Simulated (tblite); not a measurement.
Parent: `[CH3:1][NH:2][SiH2:3][n:4]1[cH:5][n:6][cH:7][c:8]1[F:9]` with C1–N2–Si3–N4 -178°, N2–Si3–N4–C5 64°, C4H8FN3Si.

The geometries are computed with GFN2-xTB (gas phase). One conformer each, not checked by frequencies here.

```csv
coordinate of the parent,value
C1–N2,1.444 Å
N2–Si3,1.708 Å
Si3–N4,1.761 Å
N4–C5,1.363 Å
C5–N6,1.297 Å
N6–C7,1.365 Å
C7–C8,1.358 Å
C8–F9,1.336 Å
N4–C8,1.362 Å
C1–N2–Si3,123.7°
N2–Si3–N4,103.7°
Si3–N4–C5,128.4°
Si3–N4–C8,128.0°
C5–N4–C8,103.5°
N4–C5–N6,113.5°
C5–N6–C7,105.9°
N6–C7–C8,108.0°
C7–C8–F9,130.6°
N4–C8–C7,109.1°
N4–C8–F9,120.3°
```

Task: How does the shared frame change in `[CH3:1][SiH2:2][NH:3][SiH2:4][n:5]1[cH:6][n:7][cH:8][c:9]1[F:10]` with C1–Si2–N3–Si4 -175°, Si2–N3–Si4–N5 8°, N3–Si4–N5–C6 97°, C4H10FN3Si2? Atoms pair as N2 = N3, Si3 = Si4, N4 = N5, C5 = C6, N6 = N7, C7 = C8, C8 = C9, F9 = F10 (parent first).

Result: 
```json
{"parent": "N2–Si3", "relative": "N3–Si4", "value in the relative": "1.718 Å", "change": "+0.010"}
{"parent": "Si3–N4", "relative": "Si4–N5", "value in the relative": "1.758 Å", "change": "-0.003"}
{"parent": "N4–C5", "relative": "N5–C6", "value in the relative": "1.362 Å", "change": "-0.001"}
{"parent": "C5–N6", "relative": "C6–N7", "value in the relative": "1.298 Å", "change": "+0.001"}
{"parent": "N6–C7", "relative": "N7–C8", "value in the relative": "1.366 Å", "change": "+0.001"}
{"parent": "C7–C8", "relative": "C8–C9", "value in the relative": "1.358 Å", "change": "0.000"}
{"parent": "C8–F9", "relative": "C9–F10", "value in the relative": "1.337 Å", "change": "+0.001"}
{"parent": "N4–C8", "relative": "N5–C9", "value in the relative": "1.362 Å", "change": "0.000"}
{"parent": "N2–Si3–N4", "relative": "N3–Si4–N5", "value in the relative": "105.2°", "change": "+1.5"}
{"parent": "Si3–N4–C5", "relative": "Si4–N5–C6", "value in the relative": "129.8°", "change": "+1.4"}
{"parent": "Si3–N4–C8", "relative": "Si4–N5–C9", "value in the relative": "126.5°", "change": "-1.5"}
{"parent": "C5–N4–C8", "relative": "C6–N5–C9", "value in the relative": "103.6°", "change": "+0.1"}
{"parent": "N4–C5–N6", "relative": "N5–C6–N7", "value in the relative": "113.4°", "change": "-0.1"}
{"parent": "C5–N6–C7", "relative": "C6–N7–C8", "value in the relative": "106.0°", "change": "+0.1"}
{"parent": "N6–C7–C8", "relative": "N7–C8–C9", "value in the relative": "107.9°", "change": "-0.1"}
{"parent": "C7–C8–F9", "relative": "C8–C9–F10", "value in the relative": "131.1°", "change": "+0.5"}
{"parent": "N4–C8–C7", "relative": "N5–C9–C8", "value in the relative": "109.1°", "change": "0.0"}
{"parent": "N4–C8–F9", "relative": "N5–C9–F10", "value in the relative": "119.8°", "change": "-0.5"}
```

Of the parent's bonds, N2–Si3 changes most (+0.010 Å). Bonds of the relative outside the shared frame: C1–Si2 1.894, Si2–N3 1.754 Å. Point group C1 → C1.

Run times: of two timed runs behind this (GFN2-xTB geometry optimisation; inputs of 17 to 20 atoms), the shorter took 1 s of wall time and the longer 2 s, on one thread of Arm Neoverse V1. The hosts were shared with other jobs, which can slow a run.
